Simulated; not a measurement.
The numbers below are computed, except where a source is named.
All-electron atom: Lr XCI in [Ne] 3s2 3p1 (the NIST ground configuration).

Code: a radial shooting solver on a logarithmic mesh with Libxc functionals. Model: scalar-relativistic Kohn-Sham, LB94 model potential, spin-polarised, spherical densities, finite nucleus; open shells are filled with parallel spins first (spin-orbit coupling, left out, can overturn this in heavy ions); Fermi nuclear charge, rms radius 5.95 fm (estimated from 0.836 A^(1/3) + 0.57 fm).

Energy parts (eV):
kinetic: 925714.70
electron-nucleus: -1652776.07
Hartree: 43196.63
(The LB94 potential has no energy functional, so no total or exchange-correlation energy is given.)

Orbitals (lengths in bohr, moments of r in powers of bohr):
\begin{tabular}{lrrr}
orbital & occ. & eigenvalue (eV) & <r^2> \\ \hline
1s up & 1 & -163841.9 & 0.0001860 \\
1s down & 1 & -163841.7 & 0.0001860 \\
2s up & 1 & -39436.08 & 0.002685 \\
2s down & 1 & -39433.72 & 0.002686 \\
2p up & 3 & -33171.64 & 0.002554 \\
2p down & 3 & -33168.13 & 0.002555 \\
3s up & 1 & -15933.70 & 0.01554 \\
3s down & 1 & -15925.45 & 0.01552 \\
3p up & 1 & -14145.52 & 0.01681 \\
3p down & 0 & -14136.31 & 0.01679 \\
\end{tabular}

The highest occupied level is 3p up at -14145.5 eV. Summed over all electrons, <r^2> = 0.06894 bohr^2, which gives a Langevin (diamagnetic) susceptibility term of -0.0546 x 10^-6 cm^3/mol. For comparison, the ionisation energy in NIST's Atomic Spectra Database is 15600 eV (theoretical). In exact Kohn-Sham theory the highest level is minus the ionisation energy, but local and semilocal functionals leave it too shallow, through self-interaction and a potential that decays too fast; potentials with the right tail come closer.

Run time: the run behind this took 0.12 s (wall time) on one thread (processor not recorded).
